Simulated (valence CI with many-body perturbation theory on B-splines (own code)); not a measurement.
## E1 line list for Es XXXVI

Level of theory: configuration interaction combined with many-body perturbation theory (CI+MBPT): four valence electrons over a frozen Dirac-Fock core [Kr] 4d10 4f14, radial functions for each j: 11 s, 11 p, 9 d, 7 f, 5 g, 2 h, 1 i, with the one-electron correlation potential Σ1, the two-electron term Σ2, the three-electron term Σ3, Breit, model QED; selected CI, second order for the rest (own B-spline code, finite nucleus).

No measured spectrum was set against this ion. As an estimate, large intervals hold to a few tenths of a per cent, small ones and those within an open d or f shell to about a per cent. The list stops below the first excitations out of the core.

Lines 1 to 8 of 8 in falling wavelength, among levels below 1921400 cm⁻¹, chosen from the strongest by gf and those to the six lowest levels. Wavelengths and rates use the calculated energies. Electric multipoles are in the length gauge, E1 and E2 with the static RPA response of the core. Weak lines are less certain than strong ones. Lines between different terms over intervals too small for the method are left out, as are lines whose strength nearly cancels. The highest levels of a list are the least certain.

Levels are named by their leading jj configuration (3d3/2^4 stands for four electrons in 3d with j = 3/2), which in mixed levels can hold well under half, so a name can repeat and another be missing.

| λ vac (Å) | Upper | Lower | A (s⁻¹) | S (a.u.) with core polarisation | S without |
| --- | --- | --- | --- | --- | --- |
| 470.9 | (5s^2 5p3/2^2) J=2 | (5s 5p1/2^2 5p3/2) J=1 | 3.62e+06 | 9.32e-04 | 1.09e-03 |
| 378.3 | (5s^2 5p3/2^2) J=0 | (5s 5p1/2^2 5p3/2) J=1 | 9.78e+06 | 2.61e-04 | 3.07e-04 |
| 343.4 | (5s^2 5p3/2^2) J=2 | (5s 5p1/2^2 5p3/2) J=2 | 6.48e+06 | 6.48e-04 | 7.57e-04 |
| 157.7 | (5s 5p1/2^2 5p3/2) J=2 | (5s^2 5p1/2 5p3/2) J=2 | 1.30e+10 | 1.26e-01 | 1.48e-01 |
| 152.0 | (5s 5p1/2^2 5p3/2) J=2 | (5s^2 5p1/2 5p3/2) J=1 | 1.45e+10 | 1.26e-01 | 1.49e-01 |
| 140.2 | (5s 5p1/2^2 5p3/2) J=1 | (5s^2 5p1/2 5p3/2) J=2 | 4.03e+10 | 1.64e-01 | 1.93e-01 |
| 135.7 | (5s 5p1/2^2 5p3/2) J=1 | (5s^2 5p1/2 5p3/2) J=1 | 1.08e+10 | 4.01e-02 | 4.68e-02 |
| 60.86 | (5s 5p1/2^2 5p3/2) J=1 | (5s^2 5p1/2^2) J=0 | 6.49e+11 | 2.16e-01 | 2.51e-01 |

Run time: the run behind this took 95 s of wall time on one thread of Arm Neoverse V2. The host was shared with other jobs, which can slow a run.
